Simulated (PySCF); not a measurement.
# C6H6FO2: g tensor and hyperfine couplings

Compound: C6H6FO2 (doublet state).
SMILES with atom numbers: `[H]/[C:1]=[C:2](\[F:3])[O:4][C:5](=[O:6])[C:7](=[CH2:8])[CH3:9]` (hydrogens: H10 on C1; H11, H12 on C8; H13, H14, H15 on C9)

Geometry (GFN2-xTB, Å), atoms numbered from 1 in this order:
```xyz
15
C6H6FO2 angstrom
C      2.993    0.057   -0.007
C      2.306   -0.205   -1.070
F      2.762   -0.386   -2.340
O      0.935   -0.348   -1.087
C      0.368   -0.181    0.112
O      1.034    0.072    1.095
C     -1.104   -0.336    0.119
C     -1.755   -0.738   -0.970
C     -1.756   -0.022    1.427
H      4.003    0.212    0.277
H     -2.825   -0.862   -0.965
H     -1.243   -0.955   -1.890
H     -1.670    1.044    1.635
H     -2.805   -0.300    1.412
H     -1.247   -0.550    2.230
```

The hyperfine couplings belong to this conformer and change with its torsions.

Level of theory: UKS B3LYP, pcH-1 on C F H O, non-relativistic, mean-field spin-orbit, GIAO in PySCF. The structure is a single GFN2-xTB conformer in the gas phase; no vibrational or solvent corrections. Couplings are sensitive to structure, and on GFN2-xTB geometries they can be far from those on DFT ones. No stability test was run, so a lower SCF solution isn't excluded.

| Quantity | Value |
| --- | --- |
| g1, g2, g3 | 2.00136, 2.00199, 2.00279 |
| g_iso | 2.00205 |
| Form of g | rhombic: the two nearest values differ by 44 % of g3 − g1 |
| ⟨S²⟩ | 0.7587 (exact 0.7500) |
| Total energy | -482.43831 Eh |

Hyperfine couplings atom by atom, in MHz; T1 to T3 are the principal values of the dipolar part; ρ(0) is the spin density at the nucleus:

```
atom  isotope  a_iso      T1     T2     T3  Mulliken spin population  ρ(0) (bohr⁻³)
  C1      13C  430.9   -78.3  -59.0  137.3                      0.94         0.3833
  C2      13C   -1.3   -21.0    6.3   14.6                     -0.06        -0.0012
  F3      19F  267.2  -135.5  -88.7  224.1                      0.04         0.0635
  O4      17O    4.6    -9.3    3.3    6.0                      0.02        -0.0075
  C5      13C   -7.1    -4.7    1.1    3.6                     -0.02        -0.0063
  O6      17O  -95.8   -46.2   21.5   24.7                      0.10         0.1581
  C7      13C   13.1    -1.6   -0.6    2.1                      0.01         0.0117
  C8      13C   -0.7    -1.7    0.5    1.2                     -0.01        -0.0006
  C9      13C    0.1    -0.3   -0.2    0.5                      0.00         0.0001
 H10       1H  -10.5   -32.5   -6.9   39.4                     -0.02        -0.0024
 H11       1H    1.1    -0.6   -0.2    0.7                      0.00         0.0003
 H12       1H    0.4    -0.9   -0.9    1.9                      0.00         0.0001
 H13       1H    0.5    -1.0   -1.0    2.0                      0.00         0.0001
 H14       1H    0.0    -0.6   -0.5    1.1                      0.00         0.0000
 H15       1H    0.5    -1.4   -1.2    2.5                      0.00         0.0001
```

The largest Mulliken spin populations are on C1 (+0.94) and O6 (+0.10). No atom but C1 exceeds +0.15.

Under fast tumbling the dipolar parts average out, and these isotropic splittings remain: 1 × 19F (F3, I = 1/2, 2 lines) with 9.54 mT, 1 × 1H (H10, I = 1/2, 2 lines) with 0.37 mT and 1 × 1H (H11, I = 1/2, 2 lines) with 0.04 mT.

The 13C coupling of C1 (430.9 MHz) shows only in satellite lines or after enrichment, since that isotope makes up about 1.07 % of natural carbon.

The 17O coupling of O6 (-95.8 MHz) shows only in satellite lines or after enrichment, since that isotope makes up about 0.038 % of natural oxygen.

The PySCF run behind this (15 atoms in its input) took 74 s of wall time on one thread of Arm Neoverse V2, with a peak memory of 1.1 GiB. The host was shared with other jobs, which can slow a run.
